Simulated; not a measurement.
Rn2+, 84 electrons, occupied as [Hg] 6p4 (the NIST ground configuration). All-electron calculation, scalar-relativistic Kohn-Sham, PBEsol, spin-polarised, spherical densities, finite nucleus; open shells are filled with parallel spins first (spin-orbit coupling, left out, can overturn this in heavy ions); Fermi nuclear charge, rms radius 5.6915 fm; hard spherical wall at 3.5 bohr. Program: a radial shooting solver on a logarithmic mesh with Libxc functionals.

Radial electron density D(r) = 4 pi r^2 rho(r):

| r (bohr) | D(r) (e/bohr) | spin D(r) |
|---|---|---|
| 0.001165 | 19.24 | -0.0000660 |
| 0.001345 | 23.35 | -0.0000763 |
| 0.001541 | 27.89 | -0.0000856 |
| 0.001766 | 33.16 | -0.0000932 |
| 0.002023 | 39.19 | -0.0000969 |
| 0.002336 | 46.43 | -0.0000926 |
| 0.002677 | 54.08 | -0.0000749 |
| 0.003066 | 62.43 | -0.0000354 |
| 0.003513 | 71.38 | 0.0000390 |
| 0.004057 | 81.24 | 0.000177 |
| 0.004648 | 90.60 | 0.000393 |
| 0.005326 | 99.59 | 0.000732 |
| 0.006101 | 107.7 | 0.00125 |
| 0.007046 | 114.7 | 0.00208 |
| 0.008073 | 119.4 | 0.00324 |
| 0.009249 | 121.6 | 0.00488 |
| 0.0106 | 121.3 | 0.00716 |
| 0.01224 | 118.6 | 0.0104 |
| 0.01402 | 114.5 | 0.0145 |
| 0.01606 | 110.3 | 0.0195 |
| 0.0184 | 107.7 | 0.0254 |
| 0.02125 | 108.8 | 0.0321 |
| 0.02435 | 114.6 | 0.0381 |
| 0.0279 | 125.2 | 0.0425 |
| 0.03196 | 139.2 | 0.0438 |
| 0.03691 | 153.9 | 0.0400 |
| 0.04229 | 163.4 | 0.0310 |
| 0.04845 | 165.1 | 0.0176 |
| 0.05551 | 158.3 | 0.00356 |
| 0.0641 | 145.2 | -0.00517 |
| 0.07344 | 133.8 | -0.000764 |
| 0.08414 | 130.2 | 0.0189 |
| 0.0964 | 136.7 | 0.0484 |
| 0.1113 | 149.5 | 0.0745 |
| 0.1276 | 156.8 | 0.0761 |
| 0.1461 | 150.6 | 0.0494 |
| 0.1674 | 130.7 | 0.0114 |
| 0.1934 | 105.8 | -0.00201 |
| 0.2215 | 92.40 | 0.0367 |
| 0.2538 | 94.31 | 0.108 |
| 0.2908 | 104.2 | 0.153 |
| 0.3358 | 108.3 | 0.119 |
| 0.3847 | 97.63 | 0.0345 |
| 0.4408 | 76.38 | -0.00467 |
| 0.505 | 54.65 | 0.0793 |
| 0.5832 | 39.65 | 0.264 |
| 0.6682 | 33.54 | 0.381 |
| 0.7655 | 30.71 | 0.317 |
| 0.877 | 27.07 | 0.109 |
| 1.013 | 21.37 | -0.0499 |
| 1.16 | 15.75 | 0.0731 |
| 1.329 | 11.42 | 0.501 |
| 1.523 | 8.679 | 1.07 |
| 1.759 | 6.813 | 1.51 |
| 2.015 | 5.253 | 1.58 |
| 2.309 | 3.548 | 1.25 |
| 2.645 | 1.841 | 0.710 |
| 3.055 | 0.4858 | 0.195 |

D(r) has 4 maxima, at r = 0.00978, 0.0465, 0.130, 0.325 bohr, and minima at 0.0192, 0.0828, 0.232 bohr, inside which lie 1.86, 10.97, 30.09 electrons.

The run behind this took 0.35 s of wall time on one thread (processor not recorded).
